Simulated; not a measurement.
Cl3NbO, charge +1, doublet (typed; the unrestricted solution is spin-contaminated), at a GFN2-xTB geometry (such geometries of metal compounds can be far from the true shape) (the multiplicity is a formal guess) (all electrons, no relativity); HF/3-21G run with an electronic-structure code.

Starting point, a job that works:

Input for the program:
Input:
```yaml
crystal:
  periodic: [false, false, false]
  atoms:
    - {symbol: Nb, position_ang: [0.22680834, -0.09827108, -0.11989191]}
    - {symbol: O, position_ang: [1.62138684, -0.70251135, -0.85707240]}
    - {symbol: Cl, position_ang: [0.69312507, 0.90534570, 1.78114653]}
    - {symbol: Cl, position_ang: [-0.79196505, 1.36656907, -1.40635576]}
    - {symbol: Cl, position_ang: [-1.21117395, -1.70431448, 0.31768849]}
basis:
  gaussian:
    orbitals: 3-21G.json
hamiltonian:
  xc: hf
total_charge: 1
magnetization: {spin_polarized: true, initial_magnetization: 1}
```
The basis file holds 3-21G in the JSON format of the Basis Set Exchange.

It converges to -5181.88989 Eh.

Edit:
```diff
 total_charge: 1
-magnetization: {spin_polarized: true, initial_magnetization: 1}
+magnetization: {spin_polarized: true, initial_magnetization: 3}
```

Question: Predict the outcome of the edited job.

Answer: 3 unpaired electrons were typed, another state of the same parity. The run ends without an error, but with the wrong result: -5181.79897 Eh against -5181.88989 Eh for the correct input (57.06 kcal/mol). Signs: <S^2> 3.77 in place of 1.05.

Edit:
Input:
```diff
   gaussian:
-    orbitals: 3-21G.json
+    orbitals_basis: 3-21G.json
 hamiltonian:
```

Question: What happens when this is run?

Answer: A key is misspelt. The program stops before any SCF cycle: `Error: YAML parse error: error: line 11 column 5: unknown field 'orbitals_basis', expected one of orbitals, fitting, final_grid, nuclear_model, ghost_atoms, point_charges, symmetry_tolerance_ang, pivot_positions_ang, initial_orbitals, maximum_overlap, occupati`.

Edit:
```diff
-    - {symbol: O, position_ang: [1.62138684, -0.70251135, -0.85707240]}
+    - {symbol: O, position_ang: [0.64518189, -0.27954316, -0.34104606]}
```

Question: Predict the outcome of the edited job.

Answer: Two atoms were placed far too close. The run ends without an error, but with the wrong result: -5155.42946 Eh against -5181.88989 Eh for the correct input (26.46 Eh). Signs: <S^2> 1.19 in place of 1.05.

Edit:
```diff
   xc: hf
-total_charge: 1
+total_charge: 1.5
 magnetization: {spin_polarized: true, initial_magnetization: 1}
```

Question: What does the program do after this edit?

Answer: The charge isn't a whole number. The program stops before any SCF cycle: `Error: invalid value for 'total_charge': a molecule in open space takes a whole number`.
